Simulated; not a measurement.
The californium ion Cf26+, 72 electrons, occupied as [Xe] 4f14 5d4. All-electron calculation, Dirac Kohn-Sham, PBE, spin-unpolarised, spherical densities, finite nucleus; open shells fill j = l - 1/2 first; Fermi nuclear charge, rms radius 5.84 fm (estimated from 0.836 A^(1/3) + 0.57 fm). Program: a radial shooting solver on a logarithmic mesh with Libxc functionals.

Radial electron density D(r) = 4 pi r^2 rho(r):

r (bohr),D(r) (e/bohr)
0.0007654,23.30
0.0009966,32.41
0.001298,44.38
0.00169,59.61
0.0022,78.15
0.002865,99.34
0.003731,121.4
0.004858,141.2
0.006377,154.9
0.008303,157.8
0.01081,150.5
0.01408,139.9
0.01833,138.8
0.02387,156.1
0.03108,182.8
0.04047,191.8
0.0527,171.5
0.06917,156.0
0.09007,177.2
0.1173,185.9
0.1527,142.7
0.1989,120.6
0.259,138.1
0.3372,109.3
0.4391,58.29
0.5717,38.04
0.7504,20.73
0.9771,5.045
1.272,0.4222
1.657,0.009274

D(r) has 4 maxima, at r = 0.00779, 0.0383, 0.108, 0.263 bohr, and minima at 0.0165, 0.0675, 0.191 bohr, inside which lie 2.11, 10.81, 30.33 electrons.

Time and hardware: the calculation behind this took 0.13 s of wall time on one thread (processor not recorded).
